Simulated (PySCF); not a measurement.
CH$_{2}$Cl$_{5}$Si$_{2}$, charge +1, singlet, at the geometry of the source list (a state made from the parent by changing its charge). Base run: DF-PBE0/def2-SVP run with PySCF.

Input for PySCF:
```python
from pyscf import gto, scf, dft

mol = gto.Mole()
mol.atom = '''
    Cl    3.383100   -0.915500   -0.534400
    Si    1.770200    0.152800   -0.251900
    Cl    1.908900    2.093400   -0.329600
    C     0.153500   -0.733700    0.067800
    Si   -1.526800    0.316900    0.167800
    Cl   -1.216500    1.702600    1.582400
    Cl   -2.973600   -0.963500    0.642600
    Cl   -1.746700    1.138900   -1.646200
    H     0.015000   -1.497300   -0.702000
    H     0.232700   -1.294700    1.003500
'''
mol.basis = 'def2-svp'
mol.charge = 1
mol.spin = 0
mol.verbose = 4
mol.build()

mf = dft.RKS(mol)
mf.xc = 'pbe0'
mf = mf.density_fit(auxbasis='def2-universal-jkfit')
mf.kernel()
```

The base run was repeated with changes; each row names its change, and settings that it needs were set with it.

| change | ΔE vs base (µEh) | SCF cycles | outcome |
|---|---|---|---|
| base | 0.0 | 10 | converged |
| level_shift = 1.0 (with mf.max_cycle = 100) | 0.0 | 30 | converged |
| solver = newton | 0.0 | - | converged |
| level_shift = 0.5 (with mf.max_cycle = 100) | 0.0 | 18 | converged |
| diis = off; damp = 0.6 (with mf.diis_start_cycle = 200; with mf.max_cycle = 150) | 0.0 | 19 | converged |
| diis_space = 20 | 0.0 | 10 | converged |
| diis_space = 2 | 0.0 | 21 | converged |
| DIIS = EDIIS | - | 50 | not converged |
| init_guess = atom | 0.0 | 10 | converged |
| init_guess = mod_huckel | 0.0 | 12 | converged |
| conv_tol = 1e-11 | 0.0 | 11 | converged |
| conv_tol = 1e-12 | 0.0 | 21 | converged |
| diis = off; damp = 0.3 (with mf.diis_start_cycle = 200; with mf.max_cycle = 150) | 0.0 | 38 | converged |
